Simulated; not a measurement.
Reactions of C2H4B2O (`BC#CBO`).

Calculated with an electronic-structure code (gas phase, PBE0-D4/def2-TZVP geometries, no zero-point term in ΔE). CBS: MP2 limit from def2 TZ/QZ plus the TZ coupled-cluster correction, frozen cores. This one scheme is used for every species. DFT in def2-TZVPP. One conformer a species, not always the lowest.

```
                                                    reaction  r2SCAN-D4 (kJ/mol)  CCSD/CBS(def2) (kJ/mol)  B2PLYP (kJ/mol)  ωB97M-V (kJ/mol)  CCSD(T)/CBS(def2) (kJ/mol)
`BC#CBO` + `[CH2]1[NH][AlH]1` → `B[N]1[CH2][AlH]1` + `C#CBO`                 -71                      -81              -78               -81                         -81
                 `BC#CBO` + `COC(O)S` → `BSC(O)OC` + `C#CBO`                 -47                      -48              -45               -48                         -53
                            `BC#CBO` + HCl → `BCl` + `C#CBO`                 -26                      -37              -33               -35                         -37
                         `BC#CBO` + `CBS` → `BSBC` + `C#CBO`                   0                      -14               -6                -8                         -15
                            `BC#CBO` + HCl → `OBCl` + `BC#C`                 -36                      -42              -40               -42                         -42
                             `BC#CBO` + H–F → `OBF` + `BC#C`                 -93                      -97              -99               -99                         -94
            `BC#CBO` + `[OH][AlH2]` → `BC#C[O][AlH2]` + `BO`                 120                      127              120               120                         127
```

Largest T1 diagnostic: 0.016, for `BC#CBO`.

Wall-clock times of runs on species here (2 to 13 atoms): PBE0-D4/def2-TZVPP single point (17 runs), 0.15 to 4 s each on 2 to 4 threads, plus one NVIDIA H100 GPU for one of the runs; PBE0-D4/def2-TZVP vibrational analysis (14 runs), 1.2 s to 2.7 min each on 2 threads. They ran on various AMD EPYC, Arm Neoverse and Intel Xeon processors (where recorded). Some hosts and some GPUs were shared, and the program was a development build.
